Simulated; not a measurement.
N2+, configuration [He] 2s2 2p1 (the NIST ground configuration). All-electron calculation, scalar-relativistic Kohn-Sham, PW91, spin-unpolarised, spherical densities, point nucleus. Program: a radial shooting solver on a logarithmic mesh with Libxc functionals.

Local quantities along the radius. ELF = 1/(1 + alpha^2) is the electron localisation function; alpha = (tau - tau_W)/tau_unif compares the Pauli kinetic energy density with that of the uniform gas; s = |grad rho|/(2 (3 pi^2)^(1/3) rho^(4/3)) is the reduced gradient. tau is taken from the large components.

r (bohr),ELF,alpha,s
0.01321,1.000,0.001200,0.4109
0.01454,1.000,0.001231,0.4129
0.01613,1.000,0.001269,0.4154
0.0179,1.000,0.001314,0.4183
0.0197,1.000,0.001361,0.4213
0.02186,1.000,0.001420,0.4251
0.02406,1.000,0.001484,0.4290
0.0267,1.000,0.001565,0.4339
0.02963,1.000,0.001660,0.4393
0.03261,1.000,0.001764,0.4450
0.03618,1.000,0.001899,0.4520
0.04015,1.000,0.002061,0.4598
0.0442,1.000,0.002242,0.4680
0.04904,1.000,0.002483,0.4781
0.05398,1.000,0.002757,0.4885
0.0599,1.000,0.003128,0.5013
0.06646,1.000,0.003604,0.5160
0.07316,1.000,0.004167,0.5313
0.08118,1.000,0.004965,0.5503
0.08936,1.000,0.005944,0.5704
0.09915,1.000,0.007382,0.5953
0.11,1.000,0.009399,0.6242
0.1211,1.000,0.01204,0.6551
0.1344,1.000,0.01619,0.6939
0.1491,0.999,0.02250,0.7395
0.1641,0.999,0.03145,0.7887
0.1821,0.998,0.04687,0.8513
0.2005,0.995,0.07021,0.9190
0.2224,0.987,0.1132,1.004
0.2468,0.965,0.1905,1.103
0.2717,0.908,0.3188,1.205
0.3015,0.752,0.5739,1.319
0.3345,0.478,1.045,1.416
0.3682,0.241,1.773,1.458
0.4086,0.108,2.878,1.396
0.4497,0.063,3.842,1.201
0.499,0.056,4.094,0.8778
0.5537,0.084,3.297,0.5682
0.6095,0.168,2.226,0.3939
0.6763,0.366,1.317,0.3367
0.7444,0.601,0.8149,0.3652
0.826,0.783,0.5259,0.4427
0.9166,0.871,0.3840,0.5454
1.009,0.907,0.3208,0.6555
1.119,0.921,0.2922,0.7923
1.242,0.922,0.2900,0.9543
1.367,0.914,0.3070,1.136
1.517,0.892,0.3477,1.383
1.67,0.855,0.4125,1.675
1.853,0.782,0.5277,2.093
2.056,0.658,0.7204,2.657
2.263,0.491,1.018,3.367
2.511,0.287,1.578,4.447
2.787,0.127,2.618,6.080
3.068,0.047,4.480,8.484
3.404,0.013,8.776,12.72
3.747,0.003,17.81,19.06
4.157,0.001,42.03,30.66

On this mesh the ELF has minima near r = 0.50 bohr, which separate the shells, and maxima near 1.2 (0.92).

Timing: the run behind this took 0.06 s of wall time on one thread (processor not recorded).
